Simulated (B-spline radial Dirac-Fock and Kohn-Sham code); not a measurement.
## Es⁺: eigenvalues, ΔSCF and the reference

System: the Es⁺ ion, [Rn] 5f10 7s1 7p1 (an excited configuration).

The density-functional columns are spherical, spin-unpolarised Dirac-Kohn-Sham results without Breit or QED terms: −ε is minus the orbital energy of the initial state and ΔSCF the difference of two total energies. The reference in the last column comes from Dirac-Fock energy differences between relaxed states, corrected for Breit and QED terms. All numbers are from a radial B-spline solver, in eV; a selection of levels is shown. The Kohn-Sham columns are given as differences from the reference. For the 1s level of heavy atoms much of the gap between ΔSCF and the reference is the Breit and QED part, -956.0 eV here; for other levels the error of the functional can be larger.

| level | PBE −ε − DF | PBE ΔSCF − DF | Dirac-Fock |
| --- | --- | --- | --- |
| 1s | +188.2 | +1064.3 | 138413.4 |
| 2s | -166.1 | +2.3 | 26813.4 |
| 2p1/2 | -85.1 | +139.6 | 25885.5 |
| 2p3/2 | -152.5 | +11.7 | 20404.0 |
| 3s | -119.0 | -69.4 | 7010.2 |
| 3p1/2 | -92.9 | -38.3 | 6588.2 |
| 3p3/2 | -98.5 | -53.7 | 5290.9 |
| 3d3/2 | -73.5 | -18.4 | 4640.6 |
| 3d5/2 | -77.5 | -25.5 | 4392.2 |
| 4s | -71.9 | -50.8 | 1910.2 |
| 4p1/2 | -61.0 | -39.7 | 1715.0 |
| 4p3/2 | -59.5 | -40.9 | 1361.5 |
| 4d3/2 | -44.5 | -25.5 | 1054.7 |
| 4d5/2 | -44.3 | -25.9 | 991.6 |
| 4f5/2 | -23.0 | -3.4 | 585.7 |
| 4f7/2 | -23.5 | -4.2 | 568.9 |
| 5s | -29.0 | -18.6 | 460.3 |
| 5p1/2 | -23.2 | -13.1 | 378.7 |
| 5p3/2 | -24.5 | -15.2 | 289.6 |
| 5d3/2 | -14.2 | -5.4 | 168.0 |
| 5d5/2 | -14.2 | -5.6 | 154.6 |
| 5f | -4.3 | +2.7 | 22.66 |
| 6p1/2 | -5.5 | +0.7 | 53.84 |
| 6p3/2 | -4.7 | +0.8 | 38.52 |
| 7s | -2.1 | +1.0 | 13.97 |
| 7p | -1.8 | +0.5 | 8.61 |

Values without a named source are computed, but for edge energies of neutral atoms, which are taken from tables.
